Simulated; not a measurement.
Fl16+, 98 electrons, occupied as [Hg] 5f(5/2: 5, 7/2: 8) 6p(1/2: 2, 3/2: 3) (not the ground configuration). All-electron calculation, Dirac Kohn-Sham, BLYP, spin-unpolarised, spherical densities, finite nucleus; Fermi nuclear charge, rms radius 6.1 fm (estimated from 0.836 A^(1/3) + 0.57 fm). Program: a radial shooting solver on a logarithmic mesh with Libxc functionals.

Radial electron density D(r) = 4 pi r^2 rho(r):

r (bohr),D(r) (e/bohr)
0.002081,151.4
0.002753,178.5
0.003672,200.9
0.004858,212.1
0.006428,209.1
0.008505,194.2
0.01134,177.9
0.01501,178.1
0.01986,201.2
0.02628,228.1
0.03505,224.9
0.04637,197.5
0.06135,201.4
0.08118,234.7
0.1083,212.0
0.1433,166.5
0.1895,182.9
0.2528,158.0
0.3345,89.02
0.4426,77.00
0.5856,67.68
0.781,38.77
1.033,16.23
1.367,3.764
1.809,0.3300
2.413,0.006597

D(r) has 5 maxima, at r = 0.00526, 0.0296, 0.0865, 0.205, 0.468 bohr, and minima at 0.0131, 0.0523, 0.149, 0.405 bohr, inside which lie 2.29, 10.48, 30.25, 63.92 electrons.

Run time: the calculation behind this took 0.24 s of wall time on one thread (processor not recorded).
